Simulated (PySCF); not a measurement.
# Basis-set dependence of population analyses: `C#C[Si@H](F)C=C=S`

Species: C4H3FSSi.
Numbering: `[CH:1]#[C:2][Si@H:3]([F:4])[CH:5]=[C:6]=[S:7]` (hydrogens: H8 on C1; H9 on Si3; H10 on C5)

PBE0 throughout (PySCF), one geometry, spherical d and f functions. The structure is a single PBE0-D3(BJ)/def2-SVP conformer in the gas phase; no vibrational or solvent corrections. The first 7 of 10 kinds of atom are listed.

Mulliken charges (e):

| basis | functions | C1 | C2 | Si3 | F4 | C5 | C6 | S7 |
| --- | --- | --- | --- | --- | --- | --- | --- | --- |
| STO-3G | 46 | -0.136 | -0.254 | +0.829 | -0.236 | -0.344 | -0.123 | +0.170 |
| 6-31G | 77 | -0.287 | -0.276 | +1.117 | -0.442 | -0.624 | -0.103 | +0.200 |
| pcSseg-0 | 77 | -0.347 | -0.476 | +1.564 | -0.471 | -0.907 | -0.290 | +0.401 |
| 6-31G* | 112 | -0.161 | -0.204 | +0.789 | -0.390 | -0.524 | +0.084 | -0.004 |
| cc-pVDZ | 121 | -0.098 | -0.065 | +0.676 | -0.305 | -0.318 | +0.109 | -0.047 |
| def2-SVP | 121 | -0.207 | -0.054 | +0.829 | -0.334 | -0.490 | +0.170 | -0.013 |
| aug-cc-pVDZ | 196 | +1.234 | -0.748 | +0.634 | -0.651 | +0.217 | -0.053 | -0.008 |
| 6-311+G(2d,p) | 223 | -0.636 | +0.144 | +1.041 | -0.443 | -0.126 | +0.341 | -0.594 |
| def2-TZVP | 247 | -0.153 | -0.186 | +0.625 | -0.316 | -0.299 | +0.062 | -0.063 |
| cc-pVTZ | 260 | -0.064 | -0.232 | +0.586 | -0.281 | -0.297 | +0.048 | -0.023 |
| IGLO-III | 293 | -0.201 | -0.223 | +1.115 | -0.491 | -0.324 | -0.148 | +0.160 |
| pcSseg-2 | 308 | +0.053 | -0.276 | +0.900 | -0.409 | -0.214 | -0.074 | -0.023 |

IAO charges (e):

| basis | functions | C1 | C2 | Si3 | F4 | C5 | C6 | S7 |
| --- | --- | --- | --- | --- | --- | --- | --- | --- |
| STO-3G | 46 | -0.143 | -0.325 | +1.046 | -0.353 | -0.520 | -0.114 | +0.212 |
| 6-31G | 77 | -0.141 | -0.337 | +1.115 | -0.503 | -0.553 | -0.017 | +0.105 |
| pcSseg-0 | 77 | -0.130 | -0.347 | +1.137 | -0.491 | -0.568 | -0.018 | +0.110 |
| 6-31G* | 112 | -0.140 | -0.366 | +1.240 | -0.521 | -0.585 | -0.015 | +0.109 |
| cc-pVDZ | 121 | -0.151 | -0.356 | +1.226 | -0.518 | -0.590 | -0.013 | +0.116 |
| def2-SVP | 121 | -0.143 | -0.357 | +1.234 | -0.519 | -0.589 | -0.017 | +0.123 |
| aug-cc-pVDZ | 196 | -0.158 | -0.355 | +1.236 | -0.531 | -0.595 | -0.009 | +0.114 |
| 6-311+G(2d,p) | 223 | -0.156 | -0.365 | +1.264 | -0.535 | -0.604 | -0.016 | +0.124 |
| def2-TZVP | 247 | -0.156 | -0.367 | +1.277 | -0.537 | -0.606 | -0.017 | +0.123 |
| cc-pVTZ | 260 | -0.156 | -0.364 | +1.265 | -0.533 | -0.603 | -0.013 | +0.118 |
| IGLO-III | 293 | -0.158 | -0.366 | +1.273 | -0.536 | -0.608 | -0.020 | +0.129 |
| pcSseg-2 | 308 | -0.155 | -0.368 | +1.275 | -0.537 | -0.606 | -0.017 | +0.123 |

Hirshfeld charges (e):

| basis | functions | C1 | C2 | Si3 | F4 | C5 | C6 | S7 |
| --- | --- | --- | --- | --- | --- | --- | --- | --- |
| STO-3G | 46 | -0.093 | -0.172 | +0.536 | -0.156 | -0.191 | 0.000 | +0.042 |
| 6-31G | 77 | -0.054 | -0.166 | +0.459 | -0.232 | -0.183 | +0.045 | -0.010 |
| pcSseg-0 | 77 | -0.058 | -0.168 | +0.480 | -0.221 | -0.187 | +0.032 | +0.007 |
| 6-31G* | 112 | -0.058 | -0.158 | +0.426 | -0.199 | -0.177 | +0.058 | -0.026 |
| cc-pVDZ | 121 | -0.062 | -0.159 | +0.439 | -0.194 | -0.185 | +0.048 | -0.006 |
| def2-SVP | 121 | -0.061 | -0.158 | +0.444 | -0.197 | -0.190 | +0.046 | +0.002 |
| aug-cc-pVDZ | 196 | -0.062 | -0.163 | +0.463 | -0.212 | -0.196 | +0.037 | +0.008 |
| 6-311+G(2d,p) | 223 | -0.061 | -0.163 | +0.459 | -0.213 | -0.193 | +0.033 | +0.010 |
| def2-TZVP | 247 | -0.061 | -0.159 | +0.448 | -0.204 | -0.191 | +0.041 | +0.003 |
| cc-pVTZ | 260 | -0.062 | -0.158 | +0.447 | -0.201 | -0.189 | +0.043 | -0.002 |
| IGLO-III | 293 | -0.067 | -0.160 | +0.451 | -0.204 | -0.195 | +0.035 | +0.016 |
| pcSseg-2 | 308 | -0.061 | -0.161 | +0.457 | -0.209 | -0.195 | +0.040 | +0.006 |

ESP-fitted charges (e):

```csv
basis,functions,C1,C2,Si3,F4,C5,C6,S7
STO-3G,46,-0.177,-0.255,+0.825,-0.212,-0.591,+0.209,-0.026
6-31G,77,-0.190,-0.299,+0.978,-0.385,-0.751,+0.272,-0.085
pcSseg-0,77,-0.177,-0.354,+1.086,-0.372,-0.811,+0.249,-0.059
6-31G*,112,-0.279,-0.146,+0.603,-0.242,-0.493,+0.085,-0.013
cc-pVDZ,121,-0.269,-0.169,+0.641,-0.256,-0.478,+0.044,+0.019
def2-SVP,121,-0.249,-0.199,+0.714,-0.268,-0.541,+0.085,+0.009
aug-cc-pVDZ,196,-0.311,-0.131,+0.639,-0.263,-0.481,+0.046,+0.015
"6-311+G(2d,p)",223,-0.313,-0.147,+0.673,-0.272,-0.508,+0.042,+0.029
def2-TZVP,247,-0.312,-0.136,+0.643,-0.259,-0.482,+0.037,+0.025
cc-pVTZ,260,-0.307,-0.138,+0.632,-0.253,-0.471,+0.037,+0.021
IGLO-III,293,-0.319,-0.114,+0.587,-0.248,-0.450,+0.010,+0.043
pcSseg-2,308,-0.288,-0.178,+0.735,-0.286,-0.527,+0.066,+0.014
```

Question: Which scheme is steadiest as the basis changes?

Answer: Largest range over the bases for any column: Hirshfeld 0.11 e, IAO 0.23 e, ESP-fitted 0.50 e, Mulliken 1.87 e. Hirshfeld charges move least and Mulliken charges most, counted in e. Without the minimal STO-3G basis the ranges are Hirshfeld 0.05, IAO 0.16, ESP-fitted 0.50, Mulliken 1.87 e.

Question: How much do the charges still move between the two largest bases, IGLO-III and pcSseg-2?

Answer: At most, over all atoms: Mulliken 0.253 e, IAO 0.007 e, Hirshfeld 0.010 e, ESP-fitted 0.147 e.

Question: What do the same runs give for the total energy, the frontier levels and the dipole moment?

Answer: 
```
        basis  energy (Eh)  HOMO (eV)  LUMO (eV)  μ (D)
       STO-3G    -930.0647      -3.61       1.43   0.69
        6-31G    -941.0010      -7.00      -2.25   2.09
     pcSseg-0    -939.8058      -7.19      -2.40   1.81
       6-31G*    -941.1343      -6.86      -2.14   1.46
      cc-pVDZ    -941.1840      -6.92      -2.18   1.58
     def2-SVP    -940.7686      -6.95      -2.21   1.58
  aug-cc-pVDZ    -941.2056      -7.04      -2.35   1.60
6-311+G(2d,p)    -941.2766      -7.05      -2.38   1.69
    def2-TZVP    -941.3084      -7.02      -2.32   1.60
      cc-pVTZ    -941.3006      -7.01      -2.29   1.54
     IGLO-III    -941.3070      -7.00      -2.30   1.66
     pcSseg-2    -941.3203      -7.06      -2.37   1.67
```

The dipole is fixed by the density alone, so its range of 1.40 D shows that the density itself changes with the basis, not only its division among atoms.

Cost: 12 timed runs behind this (inputs of 10 atoms) took 4.1 to 56 s of wall time each (median 21 s), on one thread of Arm Neoverse V1. Of these: PBE0/STO-3G NMR shielding, 4.1 s; PBE0/6-31G NMR shielding, 8.7 s; PBE0/6-31G* NMR shielding, 13 s; PBE0/6-311+G(2d,p) NMR shielding, 32 s; PBE0/cc-pVTZ NMR shielding, 42 s; PBE0/pcSseg-2 NMR shielding, 56 s. The times give a sense of scale, and aren't a controlled comparison. The hosts were shared with other jobs, which can slow a run.
